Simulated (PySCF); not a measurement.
## Hs¹⁰⁶⁺: ionisation energy

Hs¹⁰⁶⁺ 1s2 (1S) → Hs¹⁰⁷⁺ 1s1 (2S), as a difference of total energies. Calculation: PySCF 2.14, in an even-tempered Gaussian basis (15 s from 460 bohr⁻², ratio 2.2; 7 p from 700 bohr⁻², ratio 2.4; 4 d from 2100 bohr⁻², ratio 2.4; 3 f from 3100 bohr⁻², ratio 2.4; 3 g from 4700 bohr⁻², ratio 2.4); no relativity, point nucleus. Correlated levels: nothing frozen; virtual orbitals above 40 to 60 times the deepest correlated orbital energy dropped. The calculations carry no spin-orbit coupling.

```tsv
method	ionisation energy (eV)	difference from reference (eV)
UHF	156863.0	-34921.0
MP2 (all electrons)	156864.2	-34919.8
SCS-MP2 (all electrons)	156864.5	-34919.5
CCSD (all electrons)	156864.2	-34919.8
```

Reference: 191784 ± 12 eV (theoretical estimate listed by NIST; NIST Atomic Spectra Database, ionization energies).

The gap to the reference is mostly relativistic.

With two correlated electrons CCSD is exact in that space.
